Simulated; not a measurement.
Isolated molecules relaxed with PBE0-D4/def2-TZVP; ΔE leaves out vibrations. CCSD(T)/CBS adds triple-zeta CCSD(T) − MP2 to the extrapolated MP2 energy (def2 sets, frozen cores). Functionals use def2-TZVPP. B3LYP here is the variant with VWN-RPA as its local correlation; programs differ in this. One conformer a species, not always the lowest.

Consider the redistribution: `FBO[SiH3]` + `NC1(F)O[SiH2]1` → `N[SiH2]OBF` + `FC1O[SiH2]1`.

Is it downhill or uphill in electronic energy at CCSD(T)/CBS, and by how much? (An estimate is asked.)

The calculation gave: Downhill: ΔE = -0.98 eV.

What do these levels give: PBE-D4, B3LYP-D4, B2PLYP, PBE0, B3LYP, HF/def2-TZVPP, SCS-MP2/def2-TZVPP, CCSD/def2-TZVPP, CCSD(T)/def2-TZVPP, HF/def2-QZVPP, MP2/def2-QZVPP, CCSD/CBS(def2)? (Estimate.)

The program gave: PBE-D4 -0.87, B3LYP-D4 -0.94, B2PLYP -0.96, PBE0 -0.90, B3LYP -0.95, HF/def2-TZVPP -0.96, SCS-MP2/def2-TZVPP -0.97, CCSD/def2-TZVPP -0.95, CCSD(T)/def2-TZVPP -0.94, HF/def2-QZVPP -0.97, MP2/def2-QZVPP -1.00, CCSD/CBS(def2) -0.99 eV.

Largest T1 diagnostic among the species: 0.015.

Wall-clock times of runs on species here (7 to 10 atoms): PBE-D4/def2-TZVPP single point (4 runs), 2.2 to 4.2 s each on 2 to 4 threads; PBE0-D4/def2-TZVP vibrational analysis (3 runs), 78 s to 3.3 min each on 2 threads. They ran on various AMD EPYC and Arm Neoverse processors. The hosts were shared, so the times are rough. The program was a development build.
